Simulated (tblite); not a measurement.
C7H12.
Bonds: C1–C2, C2–C3, C3–C4, C4–C5, C5–C6, C6–C7, C1–C3, C5–C7. Hydrogens: H8, H9 on C1; H10, H11 on C2; H12 on C3; H13, H14 on C4; H15 on C5; H16, H17 on C6; H18, H19 on C7.

Computed with GFN2-xTB (tblite), gas phase: Langevin dynamics at 300 K from the optimised GFN2-xTB geometry, time step 0.5 fs, friction 0.01 fs⁻¹, 2000 steps. The instantaneous temperature is 2·E(kin)/(3Nk) with all 3N coordinates.

```tsv
t (fs)	T (K)	E(pot) above start (eV)	C1–C2 (Å)	C2–C3 (Å)	C3–C4 (Å)	C4–C5 (Å)	C5–C6 (Å)	C1–H8 (Å)	C2–C3–C4–C5 (°)
0	244	0.000	1.499	1.498	1.512	1.512	1.498	1.080	85
25	185	0.397	1.494	1.495	1.492	1.484	1.492	1.088	80
50	207	0.332	1.522	1.510	1.494	1.505	1.496	1.091	77
75	199	0.569	1.487	1.498	1.494	1.538	1.507	1.080	79
100	222	0.527	1.490	1.505	1.488	1.542	1.496	1.047	69
125	325	0.586	1.503	1.518	1.499	1.542	1.481	1.127	71
150	275	0.681	1.504	1.493	1.536	1.483	1.510	1.108	81
175	232	0.643	1.549	1.482	1.514	1.515	1.519	1.050	75
200	302	0.555	1.536	1.484	1.502	1.563	1.489	1.102	76
225	238	0.757	1.469	1.549	1.545	1.545	1.512	1.110	94
250	320	0.518	1.493	1.496	1.491	1.547	1.543	1.046	89
275	288	0.581	1.492	1.478	1.478	1.533	1.503	1.070	84
300	283	0.551	1.474	1.491	1.481	1.496	1.469	1.147	96
325	317	0.588	1.487	1.494	1.475	1.530	1.481	1.077	94
350	363	0.469	1.483	1.515	1.485	1.547	1.512	1.040	94
375	268	0.791	1.515	1.511	1.507	1.499	1.497	1.124	97
400	304	0.560	1.533	1.531	1.526	1.506	1.501	1.066	95
425	224	0.590	1.552	1.515	1.478	1.488	1.508	1.037	93
450	296	0.618	1.487	1.506	1.548	1.522	1.530	1.126	89
475	278	0.666	1.477	1.539	1.516	1.570	1.504	1.122	92
500	254	0.906	1.519	1.480	1.451	1.478	1.541	1.045	92
525	352	0.627	1.489	1.510	1.505	1.483	1.552	1.098	88
550	287	0.861	1.491	1.536	1.521	1.477	1.544	1.112	91
575	307	0.652	1.549	1.474	1.506	1.469	1.530	1.070	88
600	278	0.731	1.516	1.534	1.520	1.465	1.524	1.077	86
625	275	0.625	1.505	1.522	1.539	1.482	1.519	1.091	90
650	308	0.725	1.515	1.466	1.470	1.528	1.553	1.057	86
675	377	0.741	1.491	1.522	1.542	1.501	1.470	1.063	85
700	378	0.575	1.529	1.494	1.578	1.531	1.523	1.086	74
725	328	0.740	1.550	1.430	1.540	1.533	1.515	1.087	65
750	320	0.573	1.470	1.512	1.517	1.504	1.446	1.076	65
775	256	0.742	1.456	1.557	1.495	1.604	1.489	1.073	63
800	302	0.581	1.518	1.479	1.557	1.542	1.468	1.091	66
825	257	0.655	1.525	1.477	1.552	1.490	1.499	1.093	76
850	338	0.608	1.536	1.547	1.494	1.515	1.573	1.071	87
875	286	0.538	1.510	1.521	1.504	1.529	1.523	1.073	91
900	197	0.749	1.495	1.491	1.502	1.508	1.483	1.078	99
925	280	0.520	1.493	1.498	1.438	1.517	1.540	1.076	102
950	261	0.483	1.493	1.490	1.500	1.464	1.543	1.079	110
975	203	0.485	1.495	1.510	1.507	1.488	1.482	1.064	117
1000	273	0.595	1.520	1.505	1.533	1.565	1.490	1.089	125
```

Problem. From 500 fs on, how do temperature and potential energy compare with equipartition?

Solution. The mean temperature of these 21 frames is 291 K against the target 300 K, and the mean potential energy 0.65 eV against 51 × kT/2 = 0.66 eV for 51 classical harmonic modes. For 19 atoms in a canonical ensemble the temperature itself scatters by T·√(2/(3N)) = 56 K; here its standard deviation is 47 K. The whole run lasts only 10 friction times of 100 fs, so these averages carry a wide statistical error.

Problem. What are the kinetic and total energies of the listed frame with the highest potential energy?

Solution. The one at 500 fs, 0.906 eV above the start. Its kinetic energy is 3NkT/2 = 0.625 eV at 254 K, so the sum is 1.53 eV; over the listed frames the sum runs from 0.60 to 1.67 eV, since the thermostat adds and removes energy.

Problem. How much do the listed bonds fluctuate from 500 fs on?

Solution. 
```
 bond  at the start (Å)  mean (Å)  standard deviation (Å)
C1–C2             1.499     1.508                   0.023
C2–C3             1.498     1.503                   0.029
C3–C4             1.512     1.513                   0.033
C4–C5             1.512     1.508                   0.034
C5–C6             1.498     1.515                   0.033
C1–H8             1.080     1.078                   0.015
```

The motion is classical and holds no zero-point motion.

What follows is the cost of the whole dynamics run. On Arm Neoverse N1, one thread, no GPU (shared host), this took 16 s and 0.19 GiB of memory at its peak.
